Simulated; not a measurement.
Input file for the program: R-PBE/def2-TZVPP on AlH5O (SMILES O.[AlH3]), atoms moved off the minimum.

Input:
```yaml
crystal:
  periodic: [false, false, false]
  atoms:
    - {symbol: Al, position_ang: [-0.66699302, 0.34132287, 0.00874621]}
    - {symbol: H, position_ang: [-1.37255329, 0.60480673, 1.35595899]}
    - {symbol: H, position_ang: [-0.06324956, 1.64343450, -0.84850660]}
    - {symbol: H, position_ang: [-1.26625417, -0.80477133, -0.86921176]}
    - {symbol: O, position_ang: [1.15087437, -0.56073316, 0.27271853]}
    - {symbol: H, position_ang: [1.91841501, -0.04534556, -0.13547307]}
    - {symbol: H, position_ang: [1.18784476, -1.42864181, 0.00488132]}
basis:
  gaussian:
    orbitals: def2-TZVPP
hamiltonian:
  xc: {name: PBE}
scf: {lower_state_search: off}
output: {forces: true}
```

Output:

```
WARN dft: RAYON_NUM_THREADS=1 ignored (pool sized by the plan → 1); use --threads N
Functional definition: PBE
these checks for a lower state are left out or cut short: stability, starts, cluster_reference, orbital_swaps, neighbouring_geometries, increment
integrals: 0.04 GiB planned
715 factors; their error is unknown
mean field: 0.37 GiB planned
mean field evaluation 1: about -8714.7015 eV, gradient 5.6e1 eV
mean field evaluation 2: about -8703.3730 eV, gradient 9.8e1 eV
mean field evaluation 4: about -8720.0155 eV, gradient 1.6e0 eV
mean field evaluation 8: about -8720.0187 eV, gradient 2.5e-2 eV
mean field evaluation 16: about -8720.0187 eV, gradient 1.1e-5 eV
mean field -8720.01874291 eV, -320.4547781610 hartree, gradient 2.2e-6 eV, S^2 0.000000; 0 other end points of the search recorded, 0 dependent functions left out
the calculation of the forces begins
reference -8720.01878717 eV, -320.4547797874 hartree; 13, 13 occupied and 130, 130 virtual orbitals, 715 factors
Total energy: -8720.01878717 eV, -320.4547797874 hartree
Atom 0 at    -0.666993     0.341323     0.008746 Å, force     0.485249     0.834524    -1.034397 eV/Å
Atom 1 at    -1.372553     0.604807     1.355959 Å, force    -0.120734     0.098028     0.792894 eV/Å
Atom 2 at    -0.063250     1.643434    -0.848507 Å, force    -0.120373    -0.450513     0.398682 eV/Å
Atom 3 at    -1.266254    -0.804771    -0.869212 Å, force    -0.193084    -0.519701    -0.313417 eV/Å
Atom 4 at     1.150874    -0.560733     0.272719 Å, force     1.053825     4.531056     0.758145 eV/Å
Atom 5 at     1.918415    -0.045346    -0.135473 Å, force    -1.343196    -0.948467     0.616201 eV/Å
Atom 6 at     1.187845    -1.428642     0.004881 Å, force     0.238314    -3.544927    -1.218109 eV/Å
Dipole moment:     0.889197    -0.465036    -0.018254 e Å
Checks for a lower state left out: stability, starts, cluster_reference, orbital_swaps, neighbouring_geometries, increment
```

The run converged.

Cost: very roughly 1.0 core-seconds.
